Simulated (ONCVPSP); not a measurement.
**Building the ONCV potential for krypton (Kr) (PBE, scalar-relativistic).**

ONCVPSP 4.0.1 was run on this input:

```
# ATOM AND REFERENCE CONFIGURATION
# atsym  z   nc   nv     iexc    psfile
  Kr 36.00    5    3        4      upf
#
#   n    l    f
    1    0    2.00
    2    0    2.00
    2    1    6.00
    3    0    2.00
    3    1    6.00
    3    2   10.00
    4    0    2.00
    4    1    6.00
#
# PSEUDOPOTENTIAL AND OPTIMIZATION
# lmax
    2
#
#   l,   rc,      ep,       ncon, nbas, qcut
    0    1.35    0.00    4    7    4.30
    1    1.15    0.00    3    5    6.80
    2    1.05    0.00    4    9   11.60
#
# LOCAL POTENTIAL
# lloc, lpopt,  rc(5),   dvloc0
    4    5    0.90    0.00
#
# VANDERBILT-KLEINMAN-BYLANDER PROJECTORs
# l, nproj, debl
    0    2    2.20
    1    2    2.90
    2    2    2.80
#
# MODEL CORE CHARGE
# icmod, fcfact, rcfact
    0    0.00    0.00
#
# LOG DERIVATIVE ANALYSIS
# epsh1, epsh2, depsh
   -4.00    5.00    0.02
#
# OUTPUT GRID
# rlmax, drl
    6.00    0.01
#
# TEST CONFIGURATIONS
# ncnf
    4
# nvcnf
#   n    l    f
    3
    3    2   10.00
    4    0    2.00
    4    1    5.00
#
    3
    3    2   10.00
    4    0    2.00
    4    1    4.00
#
    3
    3    2   10.00
    4    0    2.00
    4    1    3.00
#
    3
    3    2    9.00
    4    0    2.00
    4    1    6.00
#
```

Command:

```bash
oncvpsp.x < Kr.dat > Kr.out
```

Resulting log (shortened: citation, most of the input echo, consistency checks and plot data are left out):

```
ONCVPSP  (Optimized Norm-Conservinng Vanderbilt PSeudopotential)
scalar-relativistic version 4.0.1

test_data: must have ncon+3 <= nbas <= ncon+5, l=   1
 for nproj=2
ERROR: test_data found   1 ERROR; stopping
```

The run stopped because the input breaks a rule of the program on the basis size: nbas must lie between ncon + 3 and ncon + 5.

The run took about 0.01 s on one core of a shared server CPU.
